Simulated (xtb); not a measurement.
Someone meant to run GFN2-xTB (xtb) on C2H6ClGe, doublet, at a GFN2-xTB geometry, atoms displaced at random by about 0.06 Å a coordinate.

xtb was given this input:
```
$ xtb mol.xyz --gfn 2 --chrg 0 --uhf 1 --ohess --iterations 3 --json

# file mol.xyz
10

C     -1.52221974    -1.41401732    -0.21863322
Ge    -0.01388037    -0.22301271     0.47847152
C      1.76573757    -0.87167610    -0.29777163
Cl    -0.14865464     1.69025963    -0.66626686
H     -2.53560924    -0.91637509    -0.02508770
H     -1.44227385    -2.41454959     0.17144912
H     -1.41927224    -1.54884434    -1.28189954
H      1.76367652    -1.15905584    -1.24236982
H      2.66027899    -0.20934226    -0.01647361
H      2.01392680    -1.70846714     0.21383368
```

What the program printed (banner, timings and long lists left out):

```
          :  Broyden damping             0.4000000          :
          :  net charge                          0          :
          :  unpaired electrons                  1          :
          ...................................................

 iter      E             dE          RMSdq      gap      omega  full diag
   1    -13.6756637 -0.136757E+02  0.719E+00    4.66       0.0  T
   2    -13.5771328  0.985310E-01  0.769E+00    5.93       1.0  T
   3    -13.9386191 -0.361486E+00  0.237E+00    5.32       1.0  T

   *** convergence criteria cannot be satisfied within 3 iterations ***

         #    Occupation            Energy/Eh            Energy/eV
      -------------------------------------------------------------
         1        2.0000           -1.0377712             -28.2392
       ...           ...                  ...                  ...
         7        2.0000           -0.4852945             -13.2055
         8        2.0000           -0.4764308             -12.9643
         9        2.0000           -0.4381163             -11.9218
        10        2.0000           -0.4346081             -11.8263
        11        2.0000           -0.4219249             -11.4812
ERROR STOP

Error termination. Backtrace:
        12        2.0000           -0.4088497             -11.1254
        13        1.0000           -0.3516887              -9.5699 (HOMO)
        14                         -0.1561577              -4.2493 (LUMO)
        15                         -0.1102760              -3.0008
        16                         -0.0867964              -2.3618
        17                          0.0385377               1.0487
        18                          0.0389552               1.0600
       ...                                ...                  ...
        32                          0.9421761              25.6379
      -------------------------------------------------------------
                  HL-Gap            0.1955310 Eh            5.3207 eV
             Fermi-level           -0.3170962 Eh           -8.6286 eV

########################################################################
[ERROR] Program stopped due to fatal error
-3- Single point calculation terminated
-2- xtb_calculator_singlepoint: Electronic structure method terminated
-1- scf: Self consistent charge iterator did not converge
########################################################################

abnormal termination of xtb
```

Problem. Diagnose this run.

Solution. --iterations 3 is too few SCF cycles. The run doesn't converge: `-1- scf: Self consistent charge iterator did not converge`. Mend: leave the default.
```diff
-$ xtb mol.xyz --gfn 2 --chrg 0 --uhf 1 --ohess --iterations 3 --json
+$ xtb mol.xyz --gfn 2 --chrg 0 --uhf 1 --ohess --json
```
The mended run converges and optimises the geometry (--ohess), ending at a total energy of -13.82702 Eh (electronic part -13.93929 Eh).
